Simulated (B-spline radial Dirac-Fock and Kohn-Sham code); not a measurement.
## Diagram lines of Sg²⁺

System: Sg²⁺, [Rn] 5f14 6d3 7s1 (predicted ground configuration).

Level of theory: relaxed Dirac-Fock hole states (ΔSCF) with Breit and QED corrections and a finite nucleus; a radial finite-basis atomic code. A line energy is the difference of two single-hole energies; the list is a selection of electric-dipole transitions between resolved j subshells. Correlation and solid-state effects are left out.

| line | energy (eV) | wavelength (Å) |
| --- | --- | --- |
| Kβ2' (K-N3) | 163047.3 | 0.076042 |
| Kβ2'' (K-N2) | 162516.5 | 0.076290 |
| Kβ1 (K-M3) | 158376.3 | 0.078285 |
| Kβ3 (K-M2) | 156484.3 | 0.079231 |
| Kα1 (K-L3) | 140818.9 | 0.088045 |
| Kα2 (K-L2) | 132949.8 | 0.093256 |
| Lγ4 (L1-O3) | 32456.7 | 0.38200 |
| Lγ6 (L2-O4) | 31568.3 | 0.39275 |
| Lγ3 (L1-N3) | 31129.9 | 0.39828 |
| Lγ2 (L1-N2) | 30599.1 | 0.40519 |
| Lγ1 (L2-N4) | 30447.1 | 0.40721 |
| Lγ5 (L2-N1) | 29341.2 | 0.42256 |

Values without a named source are computed, but for edge energies of neutral atoms, which are taken from tables.
